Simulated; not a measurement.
Program: an electronic-structure code. Geometries: PBE0-D4/def2-TZVP. ΔE: electronic, gas phase. CBS: MP2 limit from def2 TZ/QZ plus the TZ coupled-cluster correction, frozen cores. Functionals use def2-TZVPP. def2 core potentials past Kr. For Ge, Sb, Te outer-core shells are correlated without core-valence functions, which leaves a few kJ/mol of doubt a bond. Scalar relativity is left out up to krypton. One conformer a species, not always the lowest.

`[BH2][SbH][TeH]` + `[CH3][GeH]([NH2])[F]` → `B[NH][GeH]([CH3])[F]` + `[SbH2][TeH]`  (cleavage of the B–Sb bond)

```json
{"level": "LDA (SPW92)", "ΔE (kJ/mol)": "-136.0"}
{"level": "RPA@PBE/def2-TZVPP", "ΔE (kJ/mol)": "-128.7"}
{"level": "CCSD/def2-SVP", "ΔE (kJ/mol)": "-146.3"}
{"level": "CCSD(T)/def2-TZVPP", "ΔE (kJ/mol)": "-127.6"}
```

Task: What does CCSD(T)/CBS give? (An estimate is asked.)

Result: Computed: -121.8 kJ/mol. The listed levels differ from it by -14.2, -6.9, -24.5, -5.8 kJ/mol.

Largest T1 diagnostic among the species: 0.013.

Leaving LDA and LC-ωPBE aside and taking each functional with its dispersion term where it has one, the values, not all of them listed here, spread over 14.1 kJ/mol, from CAM-B3LYP-D4 to revPBE-D4. LDA lies −10.2 kJ/mol from PBE without D4. At CCSD(T), def2-SVP lies −25.3 kJ/mol from the extrapolated value and def2-TZVPP −5.8 kJ/mol. In def2-TZVPP, CCSD(T) changes the Hartree–Fock value by +4.5 kJ/mol (the triples alone add +0.5 kJ/mol) and MP2 changes it by +8.5 kJ/mol.

CCSD(T)/CBS has its own doubt, a few kJ/mol and more with outer-core shells, so smaller differences from it don't rank the levels.

Wall times of runs on species here (5 to 12 atoms): revPBE-D4/def2-TZVPP single point (4 runs), 1.2 to 2.7 s each; PBE0-D4/def2-TZVPP single point (4 runs), 1.6 to 4.1 s each; CCSD(T)/def2-SVP single point (4 runs), 1.7 to 16 s each; CCSD(T)/def2-TZVPP single point (4 runs), 30 s to 5.2 min each. They ran on 2 to 4 threads of various AMD EPYC and Arm Neoverse processors. The hosts were shared, and the program was a development build.
